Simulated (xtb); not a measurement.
xtb input:

```bash
xtb mol.xyz --gfnff --opt tight --chrg 0 --uhf 0
```
mol.xyz:
```
11

C     -0.84972708    -0.84703727     0.07635384
C     -1.00145512     0.61530386    -0.25263998
C      0.22649702     0.12658270     0.45818837
N      1.44803905     0.08197280    -0.30345838
H     -0.62496805    -1.51695526    -0.74192684
H     -1.46523650    -1.26651742     0.86044423
H     -1.72098136     1.19832851     0.30590941
H     -0.87624038     0.90478477    -1.28676381
H      0.29173597     0.37157266     1.51705422
H      1.92128146     0.97790048    -0.28980903
H      2.08624664    -0.61201908     0.06788706
```

### Question
What final total energy does it print?

### Answer
-1.75998 Eh (GFN-FF).
